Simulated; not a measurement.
Species: the calcium ion Ca+. Configuration: [Ar] 4s1. Method: scalar-relativistic Kohn-Sham, LDA (Slater exchange, VWN5 correlation), spin-polarised, spherical densities, finite nucleus; open shells are filled with parallel spins first; Fermi nuclear charge, rms radius 3.4776 fm; computed with a radial shooting solver on a logarithmic mesh with Libxc functionals.

Normalised radial functions P(r) = r R(r), r in bohr:

```
   r/bohr * 3p up (the largest magnitude, 0.95, reaches the edge; | marks zero)
 0.003753                             *
 0.004926                             *
 0.006414                             *
 0.008419                             *
  0.01096                             *
  0.01439                             *
  0.01874                             |*
  0.02459                             |*
  0.03203                             | *
  0.04204                             |  *
  0.05518                             |   *
  0.07185                             |     *
  0.09431                             |        *
   0.1228                             |          *
   0.1612                             |            *
   0.2099                             |             *
   0.2755                             |          *
   0.3587                             |    *
   0.4708                         *   |
   0.6131              *              |
   0.8048     *                       |
    1.048  *                          |
    1.375     *                       |
    1.791            *                |
    2.351                    *        |
    3.061                         *   |
    4.018                            *|
    5.232                             *
    6.867                             *
    8.942                             *
    11.74                             *
```

3p up: eigenvalue -34.942 eV, 1 radial node at r = 0.420 bohr, <r> = 1.27 bohr, 90 % of the charge inside 1.97 bohr.

Timing: the calculation behind this took 3.2 s on one thread (processor not recorded).
